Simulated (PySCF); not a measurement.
**Computed properties of B(H)2(Me)(NH3) (CH8BN), SMILES BC.N (of its parts, which are bonded in the computed structure), neutral, multiplicity 1**

B(H)2(Me)(NH3) (CH8BN), SMILES CB.N (of its parts, which are bonded in the computed structure), neutral, multiplicity 1. Coordinates come from a B3LYP-D3(BJ)/def2-SVP optimisation. The values are those of a single conformer. All values are computed for the isolated molecule unless a solvent is named; none is compared with measurement here.

**Structure.** The optimised structure has Cs symmetry. All 27 harmonic modes at B3LYP-D3(BJ)/def2-SVP (PySCF) are real, so it is a minimum.

**Vibrations.** The strongest infrared lines (harmonic, unscaled, degenerate partners summed) lie at 2439 cm⁻¹ (264 km/mol, H 89 %, B 11 %), 2398 cm⁻¹ (180 km/mol, H 95 %), 1166 cm⁻¹ (133 km/mol, H 78 %, B 19 %). The softest mode is at 213 cm⁻¹ and the zero-point energy is 61.3 kcal/mol.

**Electronic structure.** ωB97X/def2-TZVPD (PySCF) places the frontier levels at -9.89 and 1.24 eV, a gap of 11.13 eV, and gives a dipole moment of 5.07 D and a mean polarisability of 44.3 bohr³.

**Excitations.** TDA-B3LYP/def2-SVPD (PySCF) has S1 at 5.78 eV (215 nm, f = 0.001, dark); the most intense of the 10 singlets computed lies at 7.81 eV (f = 0.10). T1 (TDA) is at 5.69 eV, 0.09 eV under S1. No vertical singlet excitation falls in the visible range (under 3.1 eV).

**NMR.** GIAO shifts at HF/pcSseg-1 (PySCF) (non-relativistic, atoms alike by connectivity averaged): ¹³C at 7.5 ppm against TMS; ¹H from 0.3 to 2.9 ppm against TMS; ¹¹B at -22.9 ppm against BF3.
